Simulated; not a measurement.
Question: Coherent X-ray form factor from a spherical all-electron density. Calculated with a radial shooting solver on a logarithmic mesh with Libxc functionals: scalar-relativistic Kohn-Sham, LDA (Slater exchange, Perdew-Wang correlation), spin-unpolarised, spherical densities, point nucleus.

| sin(theta)/lambda (1/angstrom) | f0 (electrons) |
|---|---|
| 0.05 | 96.390 |
| 0.1 | 94.619 |
| 0.15 | 91.847 |
| 0.2 | 88.311 |
| 0.25 | 84.277 |
| 0.3 | 80.005 |
| 0.4 | 71.568 |
| 0.5 | 64.075 |
| 0.6 | 57.810 |
| 0.8 | 48.301 |
| 1 | 41.411 |
| 1.25 | 34.973 |
| 1.5 | 29.941 |
| 2 | 22.138 |

The species is in the configuration that NIST lists as its ground one. Which atom or ion scatters so?

Answer: The dubnium ion Db8+, [Rn] 5f11. Extrapolating in s^2 from the first two rows gives f0(0) = 97.0, near the electron count 97; among species with that count, the fall with angle is slower the higher Z, and the table is that of Z = 105; from so few rows the species is fixed only to a neighbour or two.

Timing: the run behind this took 0.18 s of wall time on one thread (processor not recorded).
